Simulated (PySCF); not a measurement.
Molecule: `[CH3][GeH2][NH2]`, CH7GeN.

Mapped SMILES: `[CH3:1][GeH2:2][NH2:3]` (H(Xn): hydrogen on atom n).

Geometry PBE0-D3(BJ)/def2-SVP throughout; GIAO in PySCF 2.14.0 with density-fitted response routines, gas phase, one conformer, non-relativistic; equivalent atoms averaged; functional PBE0.

Task: How do the shifts δ (against TMS, GeMe4, NH3 at the same level) depend on the basis set? (ppm; last column core-seconds on 1 thread of an Arm Neoverse V2, shared host)

Result: 
```tsv
basis set	functions	C1	Ge2	N3	H(Ge2)	H(C1)	H(N3)	core-s
pcSseg-0	57	-3.0	-61.9	-9.7	5.46	0.29	-1.25	3.6
6-31G*	74	-0.9	-38.7	-3.1	5.04	0.31	-0.99	5
cc-pVDZ	90	-2.0	-65.0	3.1	4.75	0.25	-0.82	6.5
def2-SVP	95	-2.6	-69.4	2.3	4.79	0.27	-0.67	6
aug-cc-pVDZ	145	-2.3	-78.8	5.7	5.04	0.33	-0.61	11
def2-TZVP	152	-3.9	-55.9	3.9	5.00	0.23	-0.79	11
cc-pVTZ	201	-3.3	-54.7	2.8	4.82	0.28	-0.61	17
```

Task: Which nucleus moves most, in ppm?

Result: Ge2 (germanium bonded to C, N, 2 H): from -78.8 ppm with aug-cc-pVDZ to -38.7 ppm with 6-31G*. The smallest spread is 0.10 ppm, at H(C1). Proton shifts span only some 12 ppm, so a few tenths of a ppm matter as much there as several ppm in carbon.

Task: Taking the largest basis, cc-pVTZ (201 functions), as the yardstick, rank the others by their worst heavy-atom deviation.

Result: def2-TZVP 1.2 ppm (152 functions), cc-pVDZ 10.3 ppm (90 functions), pcSseg-0 12.5 ppm (57 functions), def2-SVP 14.7 ppm (95 functions), 6-31G* 16.0 ppm (74 functions), aug-cc-pVDZ 24.1 ppm (145 functions).

Relativistic effects, spin–orbit coupling among them, are left out; they matter for Ge and for the light atoms bonded to it.

A small basis that lands close on one nucleus may do so by chance; judge by the trend and by all nuclei.
